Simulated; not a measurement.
Geometry (Å), basis def2-TZVPPD:
```xyz
1

Sr     0.00000     0.00000     0.00000
```

Output of a run of the program:

```
Functional definition: HF
integrals: 0.01 GiB planned
253 factors; integrals over basis functions are off by at most 9.9e-5 eV
mean field: 0.05 GiB planned
mean field evaluation 1: about -821.0164 eV, gradient 8.5e-1 eV
mean field evaluation 2: about -821.0165 eV, gradient 8.4e-1 eV
mean field evaluation 4: about -821.0428 eV, gradient 3.5e-2 eV
mean field evaluation 8: about -821.0428 eV, gradient 1.1e-6 eV
mean field evaluation 16: about -791.4881 eV, gradient 1.8e1 eV
mean field evaluation 32: about -819.0619 eV, gradient 2.5e-1 eV
mean field evaluation 64: about -819.0970 eV, gradient 8.8e-5 eV
mean field evaluation 96: about -819.0968 eV, gradient 1.1e-3 eV
mean field -821.04282165 eV, -30.1727671727 hartree, gradient 1.8e-6 eV, S^2 0.750366; 5 other end points of the search recorded, 0 dependent functions left out
determinant -821.04282165 eV, -30.1727671727 hartree, with singles and doubles -821.04282165 eV, -30.1727671727 hartree
determinant -819.09699564 eV, -30.1012593858 hartree, with singles and doubles -819.09699564 eV, -30.1012593858 hartree
4 core orbitals not correlated
reference -821.04282165 eV, -30.1727671727 hartree; 1, 0 occupied and 35, 36 virtual orbitals, 253 factors
second order 0.00000000 eV of doubles, -0.00000000 eV of singles
coupled cluster: 0.06 GiB planned
cycle   1  -0.00000000 eV  change  -5.0e-15 eV  update   1.1e-8
perturbative correction 0.00000000 eV, 0.0000000000 hartree
Total energy: -821.04282165 eV, -30.1727671727 hartree
```

**Question.** Write an input that produces this run.

**Answer.** Several could match; the one computed here: 
Input:
```yaml
crystal:
  periodic: [false, false, false]
  atoms:
    - {symbol: Sr, position_ang: [0.00000000, 0.00000000, 0.00000000]}
basis:
  gaussian:
    orbitals: def2-TZVPPD.json
total_charge: 1
magnetization: {spin_polarized: true, initial_magnetization: 1}
correlation: {method: ccsd_t, electrons: outside_noble_gas}
scf: {lower_state_search: full}
```
A basis named .json is the Basis Set Exchange file of that set.
